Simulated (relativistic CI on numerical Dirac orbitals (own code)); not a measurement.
Forbidden transitions in Lr⁵⁰⁺

Method of calculation: Dirac-Coulomb-Breit CI, orbitals from a KLI potential per configuration, QED by a radiative potential, unscaled Slater integrals (own radial code, finite nucleus).

CI space (outside the closed core [Ar] 3d10 4p6 4d10): 4s²4f⁷, 4s²4f⁶5s, 4s²4f⁵5s², 4s4f⁸, 4f⁹, 4f⁷5s². Levels of other configurations are missing.

| λ vac (nm) | Lower | Upper | Type | A (s⁻¹) | E lower (cm⁻¹) | E upper (cm⁻¹) |
| --- | --- | --- | --- | --- | --- | --- |
| 24.811 | 4s²4f⁷ ⁴D°7/2 [1] | 4s²4f⁷ ²F°5/2 [24] | M1 | 6.46e+03 | 0 | 403051 |
| 28.446 | 4s²4f⁷ ⁴D°7/2 [1] | 4s²4f⁷ ⁴G°9/2 [19] | M1 | 8.24e+02 | 0 | 351545 |
| 31.730 | 4s²4f⁷ ⁴D°7/2 [1] | 4s²4f⁷ ⁴F°7/2 [15] | M1 | 4.88e+03 | 0 | 315159 |
| 33.991 | 4s²4f⁷ ⁴D°7/2 [1] | 4s²4f⁷ ⁴D°5/2 [13] | M1 | 1.13e+04 | 0 | 294198 |
| 38.509 | 4s²4f⁷ ⁸S°7/2 [2] | 4s²4f⁷ ²F°5/2 [24] | M1 | 4.06e+03 | 143371 | 403051 |
| 38.612 | 4s²4f⁷ ⁴D°7/2 [1] | 4s²4f⁷ ²G°9/2 [10] | M1 | 1.28e+04 | 0 | 258990 |
| 40.212 | 4s²4f⁷ ⁸S°7/2 [2] | 4s²4f⁷ ⁶P°5/2 [22] | M1 | 1.84e+05 | 143371 | 392052 |
| 42.134 | 4s²4f⁷ ⁴D°7/2 [1] | 4s²4f⁷ ⁴D°7/2 [6] | M1 | 8.59e+03 | 0 | 237340 |
| 43.283 | 4s²4f⁷ ⁸S°7/2 [2] | 4s²4f⁷ ⁶D°9/2 [20] | M1 | 8.36e+04 | 143371 | 374406 |
| 48.037 | 4s²4f⁷ ⁸S°7/2 [2] | 4s²4f⁷ ⁴G°9/2 [19] | M1 | 1.13e+03 | 143371 | 351545 |
| 49.300 | 4s²4f⁷ ⁴D°7/2 [1] | 4s²4f⁷ ⁴D°5/2 [4] | M1 | 2.49e+05 | 0 | 202840 |
| 49.374 | 4s²4f⁷ ⁴D°7/2 [1] | 4s²4f⁷ ⁴H°9/2 [3] | M1 | 1.18e+05 | 0 | 202537 |
| 49.677 | 4s²4f⁷ ⁴H°9/2 [3] | 4s²4f⁷ ⁶D°7/2 [25] | M1 | 4.35e+04 | 202537 | 403838 |
| 49.947 | 4s²4f⁷ ⁴D°5/2 [4] | 4s²4f⁷ ²F°5/2 [24] | M1 | 2.54e+03 | 202840 | 403051 |
| 51.976 | 4s²4f⁷ ⁴H°9/2 [3] | 4s²4f⁷ ⁶I°11/2 [23] | M1 | 1.07e+05 | 202537 | 394932 |
| 52.851 | 4s²4f⁷ ⁴D°5/2 [4] | 4s²4f⁷ ⁶P°5/2 [22] | M1 | 1.81e+05 | 202840 | 392052 |
| 52.879 | 4s²4f⁷ ⁸S°7/2 [2] | 4s²4f⁷ ⁸S°7/2 [17] | M1 | 2.87e+05 | 143371 | 332481 |
| 58.184 | 4s²4f⁷ ⁴H°9/2 [3] | 4s²4f⁷ ⁶D°9/2 [20] | M1 | 9.93e+04 | 202537 | 374406 |
| 58.211 | 4s²4f⁷ ⁸S°7/2 [2] | 4s²4f⁷ ⁴F°7/2 [15] | M1 | 6.18e+04 | 143371 | 315159 |
| 59.393 | 4s²4f⁷ ⁴K°17/2 [5] | 4s²4f⁷ ⁶I°17/2 [21] | M1 | 1.55e+05 | 215738 | 384108 |
| 60.061 | 4s²4f⁷ ⁴D°7/2 [6] | 4s²4f⁷ ⁶D°7/2 [25] | M1 | 1.42e+05 | 237340 | 403838 |
| 60.346 | 4s²4f⁷ ⁴D°7/2 [6] | 4s²4f⁷ ²F°5/2 [24] | M1 | 2.22e+04 | 237340 | 403051 |
| 64.636 | 4s²4f⁷ ⁴D°7/2 [6] | 4s²4f⁷ ⁶P°5/2 [22] | M1 | 2.19e+04 | 237340 | 392052 |
| 66.301 | 4s²4f⁷ ⁸S°7/2 [2] | 4s²4f⁷ ⁴D°5/2 [13] | M1 | 7.77e+03 | 143371 | 294198 |
| 66.569 | 4s²4f⁷ ²I°13/2 [8] | 4s²4f⁷ ⁶I°11/2 [23] | M1 | 3.34e+04 | 244712 | 394932 |
| 67.110 | 4s²4f⁷ ⁴H°9/2 [3] | 4s²4f⁷ ⁴G°9/2 [19] | M1 | 2.73e+03 | 202537 | 351545 |
| 69.038 | 4s²4f⁷ ²G°9/2 [10] | 4s²4f⁷ ⁶D°7/2 [25] | M1 | 1.90e+04 | 258990 | 403838 |
| 69.749 | 4s²4f⁷ ⁴D°7/2 [1] | 4s²4f⁷ ⁸S°7/2 [2] | M1 | 1.53e+05 | 0 | 143371 |
| 72.957 | 4s²4f⁷ ⁴D°7/2 [6] | 4s²4f⁷ ⁶D°9/2 [20] | M1 | 2.28e+04 | 237340 | 374406 |
| 73.204 | 4s²4f⁷ ²H°11/2 [7] | 4s²4f⁷ ⁶D°9/2 [20] | M1 | 2.53e+04 | 237803 | 374406 |
| 73.561 | 4s²4f⁷ ²G°9/2 [10] | 4s²4f⁷ ⁶I°11/2 [23] | M1 | 1.76e+04 | 258990 | 394932 |
| 76.956 | 4s²4f⁷ ⁴H°9/2 [3] | 4s²4f⁷ ⁸S°7/2 [17] | M1 | 1.44e+04 | 202537 | 332481 |
| 80.369 | 4s²4f⁷ ⁴D°5/2 [4] | 4s²4f⁷ ⁴D°3/2 [16] | M1 | 1.10e+04 | 202840 | 327266 |
| 86.185 | 4s²4f⁷ ⁴I°15/2 [11] | 4s²4f⁷ ⁶I°17/2 [21] | M1 | 6.01e+03 | 268079 | 384108 |
| 106.42 | 4s²4f⁷ ⁸S°7/2 [2] | 4s²4f⁷ ⁴D°7/2 [6] | M1 | 1.82e+04 | 143371 | 237340 |
| 108.04 | 4s²4f⁷ ²G°9/2 [10] | 4s²4f⁷ ⁴G°9/2 [19] | M1 | 1.14e+03 | 258990 | 351545 |
| 109.46 | 4s²4f⁷ ⁴D°5/2 [4] | 4s²4f⁷ ⁴D°5/2 [13] | M1 | 8.33e+03 | 202840 | 294198 |
| 113.85 | 4s²4f⁷ ⁴H°9/2 [3] | 4s²4f⁷ ⁴H°11/2 [12] | M1 | 1.70e+03 | 202537 | 290374 |
| 131.95 | 4s²4f⁷ ⁴D°3/2 [16] | 4s²4f⁷ ²F°5/2 [24] | M1 | 1.57e+03 | 327266 | 403051 |
| 169.02 | 4s²4f⁷ ⁸S°7/2 [2] | 4s²4f⁷ ⁴H°9/2 [3] | M1 | 2.72e+03 | 143371 | 202537 |
| 177.14 | 4s²4f⁷ ⁴H°9/2 [3] | 4s²4f⁷ ²G°9/2 [10] | M1 | 1.14e+03 | 202537 | 258990 |
| 191.05 | 4s²4f⁷ ⁴K°17/2 [5] | 4s²4f⁷ ⁴I°15/2 [11] | M1 | 1.55e+03 | 215738 | 268079 |
| 202.37 | 4s²4f⁷ ⁴D°5/2 [4] | 4s²4f⁷ ⁴S°3/2 [9] | M1 | 2.74e+03 | 202840 | 252254 |
| 251.56 | 4s²4f⁷ ⁴I°15/2 [11] | 4s²4f⁷ ⁴H°13/2 [14] | M1 | 5.04e+02 | 268079 | 307831 |
| 283.56 | 4s²4f⁷ ⁴H°9/2 [3] | 4s²4f⁷ ²H°11/2 [7] | M1 | 6.70e+02 | 202537 | 237803 |

Terms are leading LS components. Brackets give the number of a level in order of energy, since labels repeat. The list gives strong lines, with weight on those to low levels, among the lowest 200 of 2202 levels, so that lines to higher ones, which can be the strongest, are missing. Levels whose partners in the same complex of configurations lie outside the list can be far off, and so can their lines. Rates are taken at the computed energies, electric ones in the length gauge.

At this charge energies of transitions that change n are usually good to better than 1 %, and those within a shell (Δn = 0) to a few per cent.

LS names give the leading component of a level, which can be under half, so a name can repeat, a term be missing and a line seem to break the LS rules.

Run time: the calculation behind this took 0.74 s (wall time) on one thread (processor not recorded).
